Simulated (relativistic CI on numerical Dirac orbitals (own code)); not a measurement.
# Fl⁶³⁺: computed level list

Computed by Dirac-Coulomb-Breit CI, KLI orbitals optimised for each configuration, a model potential for QED, unscaled Slater integrals (own radial code, finite nucleus).

Configurations in the expansion (outside the closed core [Ar] 3d10): 4s2 4p6 4d10 4f5, 4s2 4p6 4d9 4f6, 4s2 4p6 4d10 4f4 5s, 4s2 4p5 4d10 4f6, 4s2 4p6 4d10 4f3 5s2, 4s2 4p6 4d10 4f4 5p, 4s 4p6 4d10 4f6, 4s2 4p6 4d10 4f3 5s 5p, 4s2 4p6 4d10 4f4 5d, 4s2 4p6 4d10 4f3 5s 5d, 4s2 4p6 4d10 4f3 5p2, 4p6 4d10 4f7, 4s2 4p5 4d10 4f4 5s2. Levels of other configurations are missing.

The lowest level is 4s2 4p6 4d10 4f5 4G°_5/2, with 33 % of that term; Hund's rules for 4s2 4p6 4d10 4f5 give 6H° with J = 5/2, of which the calculation keeps J, while another term leads.

```csv
No.,Configuration,Term,J,E (cm⁻¹),%,Landé g,Lifetime (s)
1,4s2 4p6 4d10 4f5,4G°,5/2,0,33,0.787,
2,4s2 4p6 4d10 4f5,4G°,7/2,336470,40,0.990,7.46e-07
3,4s2 4p6 4d10 4f5,6H°,5/2,351594,29,0.908,8.73e-07
4,4s2 4p6 4d10 4f5,4F°,3/2,360859,39,0.825,1.43e-06
5,4s2 4p6 4d10 4f5,4D°,1/2,384074,37,0.030,1.51e-03
6,4s2 4p6 4d10 4f5,2L°,15/2,384601,31,0.982,
7,4s2 4p6 4d10 4f5,2H°,9/2,402431,26,0.997,2.14e-04
8,4s2 4p6 4d10 4f5,2I°,11/2,415757,22,0.988,3.49e-02
9,4s2 4p6 4d10 4f5,2K°,13/2,422655,25,0.978,2.40e-03
10,4s2 4p6 4d10 4f5,2G°,7/2,449455,23,1.028,2.42e-05
11,4s2 4p6 4d10 4f5,2H°,9/2,477401,20,1.032,1.56e-04
12,4s2 4p6 4d10 4f5,2D°,5/2,497167,21,1.184,9.27e-06
13,4s2 4p6 4d10 4f5,2H°,11/2,513065,25,1.055,2.26e-04
14,4s2 4p6 4d10 4f5,4P°,3/2,521557,25,1.426,4.80e-05
15,4s2 4p6 4d10 4f5,4D°,7/2,644138,26,1.191,2.01e-05
16,4s2 4p6 4d10 4f5,6H°,9/2,706633,43,1.055,4.19e-07
17,4s2 4p6 4d10 4f5,6F°,5/2,722878,35,0.923,4.01e-07
18,4s2 4p6 4d10 4f5,4M°,15/2,728884,36,1.041,8.45e-07
19,4s2 4p6 4d10 4f5,6F°,7/2,731315,23,1.083,5.01e-07
20,4s2 4p6 4d10 4f5,4F°,3/2,737958,44,0.786,6.02e-07
21,4s2 4p6 4d10 4f5,6H°,11/2,739028,38,1.046,8.13e-07
22,4s2 4p6 4d10 4f5,6F°,1/2,739994,47,0.155,5.73e-07
23,4s2 4p6 4d10 4f5,4M°,17/2,746190,50,1.014,1.23e-06
24,4s2 4p6 4d10 4f5,4L°,13/2,746828,29,1.040,9.20e-07
25,4s2 4p6 4d10 4f5,4F°,5/2,763132,20,1.174,6.31e-07
26,4s2 4p6 4d10 4f5,4G°,7/2,775586,37,0.968,1.15e-06
27,4s2 4p6 4d10 4f5,4I°,9/2,778647,25,1.069,1.05e-06
28,4s2 4p6 4d10 4f5,2N°,21/2,781726,46,1.019,
29,4s2 4p6 4d10 4f5,4L°,15/2,784311,46,1.001,1.86e-06
30,4s2 4p6 4d10 4f5,2N°,19/2,784444,39,1.018,1.43e-03
31,4s2 4p6 4d10 4f5,4P°,3/2,790062,39,1.607,1.28e-06
32,4s2 4p6 4d10 4f5,2M°,17/2,791825,53,0.991,6.83e-04
33,4s2 4p6 4d10 4f5,4H°,9/2,793173,36,1.036,1.48e-06
34,4s2 4p6 4d10 4f5,4K°,13/2,796112,28,0.995,1.65e-06
35,4s2 4p6 4d10 4f5,2H°,11/2,796483,25,0.993,2.31e-06
36,4s2 4p6 4d10 4f5,2K°,13/2,805912,32,1.006,2.78e-06
37,4s2 4p6 4d10 4f5,4I°,9/2,818081,25,1.034,1.00e-06
38,4s2 4p6 4d10 4f5,4G°,11/2,820000,26,1.127,1.04e-06
39,4s2 4p6 4d10 4f5,4G°,5/2,827925,36,0.851,2.08e-06
40,4s2 4p6 4d10 4f5,2K°,15/2,834327,41,1.056,4.42e-06
41,4s2 4p6 4d10 4f5,2F°,7/2,840951,27,1.131,1.57e-06
42,4s2 4p6 4d10 4f5,2H°,11/2,851869,32,0.969,1.61e-06
43,4s2 4p6 4d10 4f5,4G°,5/2,852292,43,1.039,7.16e-07
44,4s2 4p6 4d10 4f5,4H°,7/2,862761,35,0.862,2.54e-06
45,4s2 4p6 4d10 4f5,2D°,3/2,863650,31,1.214,1.36e-06
46,4s2 4p6 4d10 4f5,2H°,11/2,869901,39,1.055,2.03e-06
47,4s2 4p6 4d10 4f5,2G°,9/2,875538,30,1.025,5.40e-06
48,4s2 4p6 4d10 4f5,2I°,13/2,876784,29,1.038,2.34e-06
49,4s2 4p6 4d10 4f5,2D°,5/2,877875,36,1.201,2.30e-06
50,4s2 4p6 4d10 4f5,2F°,7/2,878257,26,1.105,1.06e-06
51,4s2 4p6 4d10 4f5,4P°,1/2,916444,46,1.321,6.73e-07
52,4s2 4p6 4d10 4f5,4F°,3/2,925418,33,1.029,6.03e-07
53,4s2 4p6 4d10 4f5,4I°,9/2,933687,24,0.996,7.93e-07
54,4s2 4p6 4d10 4f5,6P°,7/2,938698,31,1.220,1.14e-06
55,4s2 4p6 4d10 4f5,4I°,13/2,939870,31,1.081,1.34e-06
56,4s2 4p6 4d10 4f5,2L°,17/2,956348,43,1.055,1.45e-05
57,4s2 4p6 4d10 4f5,2H°,11/2,965330,32,1.073,5.68e-06
58,4s2 4p6 4d10 4f5,2H°,9/2,978127,32,0.990,4.35e-06
59,4s2 4p6 4d10 4f5,2K°,15/2,995932,38,1.077,1.72e-05
60,4s2 4p6 4d10 4f5,2I°,13/2,1008689,42,1.039,9.40e-06
61,4s2 4p6 4d10 4f5,2H°,11/2,1009571,36,1.095,4.55e-06
62,4s2 4p6 4d10 4f5,4F°,9/2,1014602,28,1.125,1.92e-06
63,4s2 4p6 4d10 4f5,2F°,7/2,1015588,39,1.105,3.17e-06
64,4s2 4p6 4d10 4f5,4D°,5/2,1016444,35,1.148,1.38e-06
65,4s2 4p6 4d10 4f5,4F°,5/2,1031521,32,0.992,1.69e-06
66,4s2 4p6 4d10 4f5,2P°,3/2,1045808,35,1.237,5.00e-06
67,4s2 4p6 4d10 4f5,2P°,1/2,1069593,46,0.653,1.21e-05
68,4s2 4p6 4d10 4f5,2G°,7/2,1082451,34,1.033,1.23e-05
69,4s2 4p6 4d10 4f5,6H°,11/2,1097884,36,1.074,3.18e-07
70,4s2 4p6 4d10 4f5,6H°,15/2,1099019,36,1.083,4.39e-07
```

Energies count from the lowest computed level; ° marks odd parity; lifetimes are radiative, by E1, M1, E2, M2 decay to levels of this space only; some are left blank where a channel outside the calculation adds to the decay or the decay crosses a small, uncertain gap.

The mean weight of the leading LS term, summed over parents, in these 70 levels is 34 %, and that of the leading jj configuration (from the same eigenvectors) 96 %, so jj coupling describes them better and the LS labels are nominal.

At this charge energies of transitions that change n are usually good to better than 1 %, and those within a shell (Δn = 0) to a few per cent.

LS names give the leading component of a level, which can be under half, so a name can repeat, a term be missing and a line seem to break the LS rules.

Run time: the run behind this took 9.7 s of wall time on one thread (processor not recorded).
